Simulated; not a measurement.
Input (B3LYP-D3(BJ)/def2-TZVP):

Input:
```yaml
crystal:
  periodic: [false, false, false]
  atoms:
    - {symbol: C, position_ang: [2.51186797, -0.12735371, -0.05880408]}
    - {symbol: C, position_ang: [1.24252377, -0.62490462, -0.24331661]}
    - {symbol: C, position_ang: [0.05490202, 0.09973862, -0.26364289]}
    - {symbol: C, position_ang: [0.03245308, 1.58648397, -0.08260448]}
    - {symbol: C, position_ang: [-1.26243907, -0.59891946, -0.40760622]}
    - {symbol: C, position_ang: [-2.13209740, -0.51794123, 0.85691998]}
    - {symbol: H, position_ang: [3.36991370, -0.78427967, -0.06388438]}
    - {symbol: H, position_ang: [2.70121967, 0.92568520, 0.09801163]}
    - {symbol: H, position_ang: [1.14962538, -1.69893746, -0.38302201]}
    - {symbol: H, position_ang: [-0.87945505, 2.01909121, -0.49824947]}
    - {symbol: H, position_ang: [0.88508514, 2.06766787, -0.56416724]}
    - {symbol: H, position_ang: [0.06608162, 1.86391263, 0.97743068]}
    - {symbol: H, position_ang: [-1.82085651, -0.15316831, -1.24038312]}
    - {symbol: H, position_ang: [-1.09688099, -1.64743921, -0.66496648]}
    - {symbol: H, position_ang: [-2.34734572, 0.51776127, 1.12504362]}
    - {symbol: H, position_ang: [-1.62562662, -0.98470748, 1.70366115]}
    - {symbol: H, position_ang: [-3.08502291, -1.02820737, 0.70485157]}
basis:
  gaussian:
    orbitals: def2-TZVP
hamiltonian:
  xc: b3lyp
  dispersion: d3bj
magnetization: {spin_polarized: true, initial_magnetization: 1}
phonons: {temperatures: {t_min: 298.15, t_max: 298.15, t_step: 100}}
```

Output:

```
Functional definition: B3LYP
integrals: 0.19 GiB planned
1564 factors; their error is unknown
0.35 GiB of the device are held for the grids
1.51 GiB of device memory are held for the factors and their scratch space
mean field: 1.78 GiB planned
mean field evaluation 1: about -6387.3205 eV, gradient 5.7e1 eV
mean field evaluation 2: about -6378.4384 eV, gradient 6.8e1 eV
mean field evaluation 4: about -6402.7432 eV, gradient 6.7e0 eV
mean field evaluation 8: about -6402.9677 eV, gradient 1.6e-1 eV
mean field evaluation 16: about -6402.9334 eV, gradient 8.5e-4 eV
mean field -6402.93339719 eV, -235.3034622825 hartree, gradient 5.9e-5 eV, S^2 0.774947; 0 other end points of the search recorded, 0 dependent functions left out
the calculation of the forces begins
reference -6402.93371622 eV, -235.3034740067 hartree; 24, 23 occupied and 228, 229 virtual orbitals, 1564 factors
these checks for a lower state are left out or cut short: stability, starts, cluster_reference, orbital_swaps, neighbouring_geometries, increment
integrals: 0.19 GiB planned
1564 factors; their error is unknown
0.35 GiB of the device are held for the grids
1.51 GiB of device memory are held for the factors and their scratch space
mean field: 1.78 GiB planned
mean field -6402.93327405 eV, -235.3034577573 hartree, gradient 2.8e-6 eV, S^2 0.775100; 0 other end points of the search recorded, 0 dependent functions left out
the calculation of the forces begins
reference -6402.93359302 eV, -235.3034694794 hartree; 24, 23 occupied and 228, 229 virtual orbitals, 1564 factors
these checks for a lower state are left out or cut short: stability, starts, cluster_reference, orbital_swaps, neighbouring_geometries, increment
integrals: 0.19 GiB planned
1564 factors; their error is unknown
0.35 GiB of the device are held for the grids
1.51 GiB of device memory are held for the factors and their scratch space
mean field: 1.78 GiB planned
mean field evaluation 32: about -6402.9331 eV, gradient 5.4e-4 eV
mean field -6402.93311636 eV, -235.3034519622 hartree, gradient 2.7e-6 eV, S^2 0.774792; 0 other end points of the search recorded, 0 dependent functions left out
the calculation of the forces begins
reference -6402.93343545 eV, -235.3034636887 hartree; 24, 23 occupied and 228, 229 virtual orbitals, 1564 factors
these checks for a lower state are left out or cut short: stability, starts, cluster_reference, orbital_swaps, neighbouring_geometries, increment
integrals: 0.19 GiB planned
1564 factors; their error is unknown
0.35 GiB of the device are held for the grids
1.51 GiB of device memory are held for the factors and their scratch space
mean field: 1.78 GiB planned
mean field -6402.93318349 eV, -235.3034544292 hartree, gradient 2.8e-6 eV, S^2 0.775005; 0 other end points of the search recorded, 0 dependent functions left out
the calculation of the forces begins
reference -6402.93350251 eV, -235.3034661532 hartree; 24, 23 occupied and 228, 229 virtual orbitals, 1564 factors
these checks for a lower state are left out or cut short: stability, starts, cluster_reference, orbital_swaps, neighbouring_geometries, increment
integrals: 0.19 GiB planned
1564 factors; their error is unknown
0.35 GiB of the device are held for the grids
1.51 GiB of device memory are held for the factors and their scratch space
mean field: 1.78 GiB planned
mean field -6402.93322663 eV, -235.3034560145 hartree, gradient 2.8e-6 eV, S^2 0.774888; 0 other end points of the search recorded, 0 dependent functions left out
[...]
reference -6402.93371050 eV, -235.3034737965 hartree; 24, 23 occupied and 228, 229 virtual orbitals, 1564 factors
these checks for a lower state are left out or cut short: stability, starts, cluster_reference, orbital_swaps, neighbouring_geometries, increment
integrals: 0.19 GiB planned
1564 factors; their error is unknown
0.35 GiB of the device are held for the grids
1.51 GiB of device memory are held for the factors and their scratch space
mean field: 1.78 GiB planned
mean field evaluation 672: about -6402.9333 eV, gradient 2.8e-6 eV
mean field -6402.93334896 eV, -235.3034605102 hartree, gradient 2.8e-6 eV, S^2 0.774947; 0 other end points of the search recorded, 0 dependent functions left out
the calculation of the forces begins
reference -6402.93366797 eV, -235.3034722334 hartree; 24, 23 occupied and 228, 229 virtual orbitals, 1564 factors
these checks for a lower state are left out or cut short: stability, starts, cluster_reference, orbital_swaps, neighbouring_geometries, increment
integrals: 0.19 GiB planned
1564 factors; their error is unknown
0.35 GiB of the device are held for the grids
1.51 GiB of device memory are held for the factors and their scratch space
mean field: 1.78 GiB planned
mean field -6402.93338439 eV, -235.3034618122 hartree, gradient 2.8e-6 eV, S^2 0.774947; 0 other end points of the search recorded, 0 dependent functions left out
the calculation of the forces begins
reference -6402.93370345 eV, -235.3034735376 hartree; 24, 23 occupied and 228, 229 virtual orbitals, 1564 factors
these checks for a lower state are left out or cut short: stability, starts, cluster_reference, orbital_swaps, neighbouring_geometries, increment
integrals: 0.19 GiB planned
1564 factors; their error is unknown
0.35 GiB of the device are held for the grids
1.51 GiB of device memory are held for the factors and their scratch space
mean field: 1.78 GiB planned
mean field -6402.93336569 eV, -235.3034611248 hartree, gradient 2.8e-6 eV, S^2 0.774948; 0 other end points of the search recorded, 0 dependent functions left out
the calculation of the forces begins
reference -6402.93368477 eV, -235.3034728508 hartree; 24, 23 occupied and 228, 229 virtual orbitals, 1564 factors
these checks for a lower state are left out or cut short: stability, starts, cluster_reference, orbital_swaps, neighbouring_geometries, increment
integrals: 0.19 GiB planned
1564 factors; their error is unknown
0.35 GiB of the device are held for the grids
1.51 GiB of device memory are held for the factors and their scratch space
mean field: 1.78 GiB planned
mean field -6402.93329532 eV, -235.3034585389 hartree, gradient 2.8e-6 eV, S^2 0.774945; 0 other end points of the search recorded, 0 dependent functions left out
the calculation of the forces begins
reference -6402.93361430 eV, -235.3034702614 hartree; 24, 23 occupied and 228, 229 virtual orbitals, 1564 factors
these checks for a lower state are left out or cut short: stability, starts, cluster_reference, orbital_swaps, neighbouring_geometries, increment
integrals: 0.19 GiB planned
1564 factors; their error is unknown
0.35 GiB of the device are held for the grids
1.51 GiB of device memory are held for the factors and their scratch space
mean field: 1.78 GiB planned
mean field -6402.93328923 eV, -235.3034583151 hartree, gradient 2.8e-6 eV, S^2 0.774946; 0 other end points of the search recorded, 0 dependent functions left out
the calculation of the forces begins
reference -6402.93360821 eV, -235.3034700374 hartree; 24, 23 occupied and 228, 229 virtual orbitals, 1564 factors
these checks for a lower state are left out or cut short: stability, starts, cluster_reference, orbital_swaps, neighbouring_geometries, increment
integrals: 0.19 GiB planned
1564 factors; their error is unknown
0.35 GiB of the device are held for the grids
1.51 GiB of device memory are held for the factors and their scratch space
mean field: 1.78 GiB planned
mean field evaluation 704: about -6402.9334 eV, gradient 5.5e-4 eV
mean field -6402.93334418 eV, -235.3034603344 hartree, gradient 2.8e-6 eV, S^2 0.774947; 0 other end points of the search recorded, 0 dependent functions left out
the calculation of the forces begins
reference -6402.93366326 eV, -235.3034720606 hartree; 24, 23 occupied and 228, 229 virtual orbitals, 1564 factors
these checks for a lower state are left out or cut short: stability, starts, cluster_reference, orbital_swaps, neighbouring_geometries, increment
integrals: 0.19 GiB planned
1564 factors; their error is unknown
0.35 GiB of the device are held for the grids
1.51 GiB of device memory are held for the factors and their scratch space
mean field: 1.78 GiB planned
mean field -6402.93335398 eV, -235.3034606947 hartree, gradient 2.8e-6 eV, S^2 0.774947; 0 other end points of the search recorded, 0 dependent functions left out
the calculation of the forces begins
reference -6402.93367298 eV, -235.3034724178 hartree; 24, 23 occupied and 228, 229 virtual orbitals, 1564 factors
these checks for a lower state are left out or cut short: stability, starts, cluster_reference, orbital_swaps, neighbouring_geometries, increment
integrals: 0.19 GiB planned
1564 factors; their error is unknown
0.35 GiB of the device are held for the grids
1.51 GiB of device memory are held for the factors and their scratch space
mean field: 1.78 GiB planned
mean field -6402.93337354 eV, -235.3034614135 hartree, gradient 2.8e-6 eV, S^2 0.774947; 0 other end points of the search recorded, 0 dependent functions left out
the calculation of the forces begins
reference -6402.93369260 eV, -235.3034731389 hartree; 24, 23 occupied and 228, 229 virtual orbitals, 1564 factors
these checks for a lower state are left out or cut short: stability, starts, cluster_reference, orbital_swaps, neighbouring_geometries, increment
integrals: 0.19 GiB planned
1564 factors; their error is unknown
0.35 GiB of the device are held for the grids
1.51 GiB of device memory are held for the factors and their scratch space
mean field: 1.78 GiB planned
mean field -6402.93339211 eV, -235.3034620958 hartree, gradient 2.8e-6 eV, S^2 0.774949; 0 other end points of the search recorded, 0 dependent functions left out
the calculation of the forces begins
reference -6402.93371114 eV, -235.3034738202 hartree; 24, 23 occupied and 228, 229 virtual orbitals, 1564 factors
these checks for a lower state are left out or cut short: stability, starts, cluster_reference, orbital_swaps, neighbouring_geometries, increment
integrals: 0.19 GiB planned
1564 factors; their error is unknown
0.35 GiB of the device are held for the grids
1.51 GiB of device memory are held for the factors and their scratch space
mean field: 1.78 GiB planned
mean field -6402.93336808 eV, -235.3034612128 hartree, gradient 2.8e-6 eV, S^2 0.774945; 0 other end points of the search recorded, 0 dependent functions left out
the calculation of the forces begins
reference -6402.93368711 eV, -235.3034729369 hartree; 24, 23 occupied and 228, 229 virtual orbitals, 1564 factors
Total energy: -6403.55630538 eV, -235.3263537363 hartree
Atom 0 at     2.511868    -0.127354    -0.058804 Å, force     0.000234    -0.000007     0.000056 eV/Å
Atom 1 at     1.242524    -0.624905    -0.243317 Å, force     0.000145    -0.000470     0.000131 eV/Å
Atom 2 at     0.054902     0.099739    -0.263643 Å, force    -0.000579     0.000919     0.000357 eV/Å
Atom 3 at     0.032453     1.586484    -0.082604 Å, force    -0.000302    -0.000207    -0.000213 eV/Å
Atom 4 at    -1.262439    -0.598919    -0.407606 Å, force     0.000050    -0.000076    -0.000173 eV/Å
Atom 5 at    -2.132097    -0.517941     0.856920 Å, force    -0.000077    -0.000430     0.000082 eV/Å
Atom 6 at     3.369914    -0.784280    -0.063884 Å, force     0.000043    -0.000025     0.000125 eV/Å
Atom 7 at     2.701220     0.925685     0.098012 Å, force     0.000109     0.000064     0.000016 eV/Å
Atom 8 at     1.149625    -1.698937    -0.383022 Å, force     0.000261     0.000047    -0.000384 eV/Å
Atom 9 at    -0.879455     2.019091    -0.498249 Å, force    -0.000029     0.000023     0.000155 eV/Å
Atom 10 at     0.885085     2.067668    -0.564167 Å, force     0.000040    -0.000050    -0.000190 eV/Å
Atom 11 at     0.066082     1.863913     0.977431 Å, force     0.000336    -0.000207    -0.000087 eV/Å
Atom 12 at    -1.820857    -0.153168    -1.240383 Å, force     0.000127     0.000163    -0.000151 eV/Å
Atom 13 at    -1.096881    -1.647439    -0.664966 Å, force    -0.000098     0.000055     0.000194 eV/Å
Atom 14 at    -2.347346     0.517761     1.125044 Å, force    -0.000161     0.000013    -0.000124 eV/Å
Atom 15 at    -1.625627    -0.984707     1.703661 Å, force    -0.000005     0.000161     0.000092 eV/Å
Atom 16 at    -3.085023    -1.028207     0.704852 Å, force    -0.000094     0.000027     0.000114 eV/Å
Dipole moment:    -0.146040     0.036683     0.008816 e Å
Vibrations: 59.22 80.17 167.13 224.33 276.60 296.12 392.52 439.23 537.24 602.57 749.13 789.03 797.26 946.98 964.40 995.96 1013.15 1030.21 1078.37 1100.29 1235.16 1250.72 1275.93 1343.80 1384.49 1406.92 1412.11 1460.92 1479.93 1490.16 1498.40 1501.04 1509.40 1531.77 2989.19 3003.78 3032.43 3056.65 3061.39 3095.31 3095.99 3100.14 3125.10 3156.87 3242.60 cm⁻¹, zero-point energy 4.108843 eV
```
